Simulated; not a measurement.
Total energies of WCp(SnMe3)(CO)3 (C₁₁H₁₄O₃SnW) from the program at CAM-B3LYP-D4/def2-TZVP, gas phase (1 Eh = 27.2114 eV = 2625.5 kJ/mol). The reference geometry is relaxed at PBE-D4/def2-SVP.

```csv
state,geometry,energy (Eh)
charge 0 singlet,reference,-934.67601
charge 1 doublet,reference,-934.39007
charge -1 doublet,reference,-934.67515
charge 0 triplet,relaxed at PBE-D4/def2-SVP,-934.59025
free W atom (quintet),–,-66.86704
free C atom (triplet),–,-37.83702
free H atom (doublet),–,-0.49881
free Sn atom (triplet),–,-214.23564
free O atom (triplet),–,-75.07325
```

In the def2 sets Sn, W take a core potential; there is no spin–orbit coupling. Single mean-field runs in def2-TZVP are fitted with def2-universal-jkfit.

Task: Work out the vertical ionisation energy to the doublet.

Result: E(charge 1 doublet) − E(charge 0 singlet) = -934.39007 − (-934.67601) = 0.28594 Eh = 7.78 eV. For comparison, −ε of the highest occupied level is 7.50 eV at this level, 0.28 eV less.

Task: Work out the vertical electron affinity, to the doublet.

Result: E(charge 0 singlet) − E(charge -1 doublet) = -934.67601 − (-934.67515) = -0.00086 Eh = -0.02 eV; so near zero that its sign isn't settled. The basis lacks diffuse functions, which makes affinities too small.

Task: Give the fundamental gap IE − EA, the Mulliken electronegativity (IE + EA)/2 and the hardness (IE − EA)/2.

Result: From the values in Eh: IE − EA = 0.28594 − (-0.00086) = 0.28680 Eh = 7.80 eV; (IE + EA)/2 = 3.88 eV; (IE − EA)/2 = 3.90 eV. The HOMO–LUMO gap of the same run is 7.22 eV, 0.58 eV smaller than the fundamental gap.

Task: Which of the charge 0 states is lowest, and how far above it are the others?

Result: The singlet. triplet: -934.59025 − (-934.67601) = 0.08576 Eh = 225.2 kJ/mol.

Task: What is the binding energy per atom against free atoms?

Result: Atoms: 1 × (-66.86704) + 11 × (-37.83702) + 14 × (-0.49881) + 1 × (-214.23564) + 3 × (-75.07325) = -929.51299 Eh. Binding: -929.51299 − (-934.67601) = 5.16302 Eh = 140.49 eV, or 4.68 eV for each of 30 atoms (no zero-point energy, no counterpoise term).

At CAM-B3LYP-D4/def2-TZVP the highest occupied level of the charge -1 doublet lies above zero (up to 0.43 eV). Energy differences put its binding near zero (-0.02 eV; vertical, to the charge 0 singlet, at CAM-B3LYP-D4/def2-TZVP), which leaves it undecided.

Timing: 4 timed runs behind this (CAM-B3LYP-D4/def2-TZVP single point; inputs of 30 atoms) needed 6 to 13 s of wall time each, on one NVIDIA H100 GPU, with 2 threads of AMD EPYC 7R13. Launch command: `dft run in.yaml --threads 2 --pin off --events-out ev --progress --plain --max-ram 31744MiB --backend cuda --devices 0, --max-vram 18GiB`. The hosts and some GPUs were shared, and the program was a development build.
